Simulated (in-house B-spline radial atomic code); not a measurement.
Configurations of Np²⁺, with energies counted from [Rn] (5f5/2)5. All numbers are computed (Dirac-Hartree-Fock, average of each configuration as written; Fermi nucleus of rms radius 5.74355 fm) with an all-electron radial atomic-structure program (B-spline basis), not measured. Energies include first-order Breit, QED and recoil terms.

Occupations are held fixed; configurations that lie above the ionisation limit could autoionise.

| configuration | E - E(ref) (eV) | highest orbital | its <r> (bohr) |
| --- | --- | --- | --- |
| [Rn] (5f5/2)1 (5f7/2)4 | 4.5844 | 5f7/2 | 1.446 |
| [Rn] (5f5/2)2 (5f7/2)2 8s1 | 11.981 | 8s1/2 | 6.855 |
| [Xe] 4f14 5d10 (5f5/2)1 (5f7/2)4 (5g7/2)1 6s2 (6p1/2)2 (6p3/2)3 | 36.635 | 5g7/2 | 9.136 |
| [Xe] 4f14 5d10 (5f5/2)2 (5f7/2)3 6s2 (6p1/2)1 (6p3/2)4 (10g7/2)1 | 49.3 | 10g7/2 | 46.54 |
| [Xe] 4f14 (5d3/2)3 (5d5/2)6 (5f5/2)4 (5f7/2)1 6s2 6p6 (8d5/2)1 | 126.65 | 8d5/2 | 10.96 |

Order these further configurations by energy, lowest first.
A. [Rn] (5f5/2)3 (5f7/2)1 10s1
B. [Rn] (5f5/2)1 (5f7/2)3 9s1
C. [Xe] 4f14 5d10 (5f5/2)3 (5f7/2)2 6s2 (6p1/2)2 (6p3/2)3 (6g7/2)1
D. [Rn] (5f7/2)5
E. [Xe] 4f14 5d10 (5f5/2)2 (5f7/2)3 6s2 (6p1/2)1 (6p3/2)4 (10d3/2)1

D (4.5118 eV), A (16.076 eV), B (16.208 eV), C (36.446 eV), E (47.93 eV).

How far above the reference does [Xe] 4f14 (5d3/2)3 (5d5/2)6 (5f5/2)5 6s2 6p6 (8p3/2)1 lie?

123.64 eV; its least bound orbital is 8p3/2 with <r> = 8.327 bohr.

Run times: 12 timed runs behind this took 1.7 to 7.2 s of wall time each (median 2 s), on one thread (processor not recorded).
